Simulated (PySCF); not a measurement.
Isomers of CH12OSi5, mass 179.973 u with the commonest isotopes. Computed with PBE0/pcSseg-1 in PySCF (dipole) on a GFN2-xTB geometry, gas phase. One conformer each, none proved a minimum here; rigid rotors.

Question: Order these by rotational constant C, smallest first.
A. `[SiH3:1][O:2][Si@@H:3]1[SiH2:4][CH2:5][SiH2:6][SiH2:7]1` with Si1–O2–Si3–Si4 49°, O2–Si3–Si4–C5 -135°, Si3–Si4–C5–Si6 39°, Si4–C5–Si6–Si7 -40°, C5–Si6–Si7–Si3 21°
B. `[CH3:1][Si@H:2]1[SiH2:3][O:4][SiH2:5][SiH2:6][SiH2:7]1` with C1–Si2–Si3–O4 150°, Si2–Si3–O4–Si5 -52°, Si3–O4–Si5–Si6 42°, O4–Si5–Si6–Si7 -7°
C. `[CH3:1][Si@@H:2]1[SiH2:3][SiH2:4][Si@@H:5]([OH:6])[SiH2:7]1` with Si4–Si5–O6–H -65°, C1–Si2–Si3–Si4 -102°, Si2–Si3–Si4–Si5 -22°, Si3–Si4–Si5–O6 -87°, Si4–Si5–Si7–Si2 -11°
D. `[CH3:1][SiH:2]1[SiH2:3][SiH2:4][O:5][SiH2:6][SiH2:7]1` with C1–Si2–Si3–Si4 86°, Si2–Si3–Si4–O5 24°, Si3–Si4–O5–Si6 -44°, Si4–O5–Si6–Si7 46°

Answer: B (528.0 MHz), A (552.4 MHz), C (574.4 MHz), D (592.2 MHz).

Question: Order these by rotational constant A, smallest first.
A. `[SiH3:1][Si:2]1([SiH3:3])[CH2:4][O:5][SiH2:6][SiH2:7]1` with Si1–Si2–C4–O5 88°, Si2–C4–O5–Si6 44°, C4–O5–Si6–Si7 -30°, O5–Si6–Si7–Si2 4°
B. `[OH:1][Si@H:2]1[SiH2:3][CH2:4][SiH2:5][SiH2:6][SiH2:7]1` with H–O1–Si2–Si3 61°, O1–Si2–Si3–C4 62°, Si2–Si3–C4–Si5 66°, Si3–C4–Si5–Si6 -67°, C4–Si5–Si6–Si7 48°
C. `[CH3:1][Si@H:2]1[SiH2:3][O:4][SiH2:5][SiH2:6][SiH2:7]1` with C1–Si2–Si3–O4 150°, Si2–Si3–O4–Si5 -52°, Si3–O4–Si5–Si6 42°, O4–Si5–Si6–Si7 -7°
D. `[CH3:1][Si@H:2]1[SiH2:3][Si@H:4]([O:5][SiH3:6])[SiH2:7]1` with Si3–Si4–O5–Si6 -49°
E. `[CH3:1][SiH:2]1[SiH2:3][SiH2:4][O:5][SiH2:6][SiH2:7]1` with C1–Si2–Si3–Si4 86°, Si2–Si3–Si4–O5 24°, Si3–Si4–O5–Si6 -44°, Si4–O5–Si6–Si7 46°
F. `[SiH3:1][O:2][Si@@H:3]1[SiH2:4][CH2:5][SiH2:6][SiH2:7]1` with Si1–O2–Si3–Si4 49°, O2–Si3–Si4–C5 -135°, Si3–Si4–C5–Si6 39°, Si4–C5–Si6–Si7 -40°, C5–Si6–Si7–Si3 21°

Answer: E (1068 MHz), B (1101 MHz), A (1219 MHz), C (1255 MHz), F (1428 MHz), D (1678 MHz).

Question: Order these by dipole moment, largest first.
A. `[SiH3:1][O:2][Si@@H:3]1[SiH2:4][CH2:5][SiH2:6][SiH2:7]1` with Si1–O2–Si3–Si4 49°, O2–Si3–Si4–C5 -135°, Si3–Si4–C5–Si6 39°, Si4–C5–Si6–Si7 -40°, C5–Si6–Si7–Si3 21°
B. `[CH3:1][SiH:2]1[SiH2:3][SiH2:4][O:5][SiH2:6][SiH2:7]1` with C1–Si2–Si3–Si4 86°, Si2–Si3–Si4–O5 24°, Si3–Si4–O5–Si6 -44°, Si4–O5–Si6–Si7 46°
C. `[OH:1][Si@H:2]1[SiH2:3][CH2:4][SiH2:5][SiH2:6][SiH2:7]1` with H–O1–Si2–Si3 61°, O1–Si2–Si3–C4 62°, Si2–Si3–C4–Si5 66°, Si3–C4–Si5–Si6 -67°, C4–Si5–Si6–Si7 48°
D. `[CH3:1][Si@@H:2]1[SiH2:3][SiH2:4][Si@@H:5]([OH:6])[SiH2:7]1` with Si4–Si5–O6–H -65°, C1–Si2–Si3–Si4 -102°, Si2–Si3–Si4–Si5 -22°, Si3–Si4–Si5–O6 -87°, Si4–Si5–Si7–Si2 -11°

Answer: C (1.69 D), B (1.07 D), D (0.85 D), A (0.36 D).

```tsv
SMILES	point group	Ia (u·Å²)	Ib (u·Å²)	Ic (u·Å²)	κ	μa (D)	μb (D)	μc (D)
C[SiH]1[SiH2][SiH2]O[SiH2][SiH2]1	near Cs	473.18	528.37	853.46	0.53	0.95	0.00	0.49
C[Si@H]1[SiH2]O[SiH2][SiH2][SiH2]1	C1	402.85	607.79	957.12	-0.16	0.92	0.35	0.31
C[Si@@H]1[SiH2][SiH2][Si@@H](O)[SiH2]1	C1	410.88	617.39	879.79	-0.26	0.56	0.41	0.48
[SiH3][Si]1([SiH3])CO[SiH2][SiH2]1	C1	414.51	734.39	842.01	-0.72	0.26	0.63	0.34
[SiH3]O[Si@@H]1[SiH2]C[SiH2][SiH2]1	C1	353.80	767.91	914.89	-0.76	0.30	0.20	0.01
O[Si@H]1[SiH2]C[SiH2][SiH2][SiH2]1	C1	459.02	548.51	866.00	0.31	0.97	1.18	0.73
C[Si@H]1[SiH2][Si@H](O[SiH3])[SiH2]1	Cs	301.25	862.92	942.60	-0.91	0.86	0.00	0.17
```

Cost: 7 timed runs behind this (PBE0/pcSseg-1 NMR shielding; inputs of 19 atoms) needed 45 s to 2.1 min of wall time each (median 47 s), on one thread of AMD EPYC or Arm Neoverse V1. The hosts were shared, so the times are rough.
